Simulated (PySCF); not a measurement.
Constitutional and geometric isomers with formula CH4S3. Gas-phase values, no solvent. One relaxed conformer stands for each flexible species; it need not be the lowest. Strings in code marks are SMILES.

Level of theory: PySCF with PBE-D3(BJ)/def2-TZVP // B3LYP-D3(BJ)/def2-TZVP. All candidates: neutral, multiplicity 1. Excitations are Tamm–Dancoff values on a coarser integration grid. The basis has no diffuse functions, so Rydberg states are missing or too high.

| Quantity | Value |
|---|---|
| T1 excitation (TDA) | 3.63 eV |
| HOMO | -5.71 eV |
| HOMO–LUMO gap | 3.86 eV |

Task: Say which member has these values.
A) `CSSS` (C–S–S–S torsion 83°, S–S–S–H torsion -91°)
B) `SCSS`
C) `SC(S)S`

Result: B, `SCSS`. The others give `CSSS` (C–S–S–S torsion 83°, S–S–S–H torsion -91°): 3.41 eV, -5.83 eV, 3.72 eV; `SC(S)S`: 3.24 eV, -5.34 eV, 3.42 eV
